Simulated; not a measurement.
InEt2(OiPr) (C7H17InO). The state is a singlet with charge 0. Geometry PBE0-D4/def2-SVP, basis def2-TZVP.

```csv
run,HOMO (eV),LUMO (eV)
A,-5.41,-1.61
B,-5.66,-1.36
C,-6.74,-0.91
D,-9.36,0.98
E,-5.33,-1.47
```

In the def2 sets In takes a core potential; there is no spin–orbit coupling. LC-ωPBE has ω = 0.4 bohr⁻¹.

Task: The runs used LC-ωPBE, PBE, PBE0, r2SCAN, revPBE. Estimate which is which.

Result: A PBE (0 % exact exchange); B r2SCAN (0 % exact exchange); C PBE0 (25 % exact exchange); D LC-ωPBE (range-separated); E revPBE (0 % exact exchange). Exact exchange lowers occupied and raises empty levels; among semilocal functionals meta-GGAs tend to open the gap a little, and such runs are hard to tell apart. The gap grows from 3.80 eV (PBE) to 10.34 eV (LC-ωPBE).

Run times: 5 timed runs behind this (inputs of 26 atoms) took 8.5 to 16 s of wall time each (median 15 s), on 4 threads of Arm Neoverse V1. The hosts were shared with other jobs. The program was a development build.
